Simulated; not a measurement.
Gas-phase electronic energies from the program, PBE0-D4/def2-TZVP geometries. CCSD(T)/CBS is the MP2 limit (def2-TZVPP, def2-QZVPP) plus CCSD(T) − MP2 in def2-TZVPP, frozen cores. For Ge outer-core shells are correlated without core-valence functions, which leaves a few kJ/mol of doubt a bond. Scalar relativity is left out up to krypton. One conformer a species, not always the lowest.

`B[CH2][GeH2][Cl]` + `C=C(O)[SiH3]` → `BOC(=C)[SiH3]` + `[CH3][GeH2][Cl]`  (ligand exchange at a B–C bond)

```
           species  CCSD(T)/CBS(def2) energy (Eh)
`B[CH2][GeH2][Cl]`                    -2602.37417
    `C=C(O)[SiH3]`                     -443.92889
   `BOC(=C)[SiH3]`                     -469.35478
 `[CH3][GeH2][Cl]`                    -2576.99593
```

(1) Work out ΔE.

Largest T1 diagnostic among the species: 0.014.

Answers

(1) ΔE = (-469.35478) + (-2576.99593) − (-2602.37417) − (-443.92889) = -0.04765 Eh = -1.30 eV.

In def2-TZVPP, CCSD(T) changes the Hartree–Fock value by +0.04 eV (the triples alone add −0.00 eV) and MP2 changes it by +0.05 eV.

Wall times of runs on species here: PBE0-D4/def2-TZVP vibrational analysis (3 runs), 1.7 to 11 min each. They ran on 2 to 4 threads of Arm Neoverse V2 (where recorded). Some shared hosts; development build.
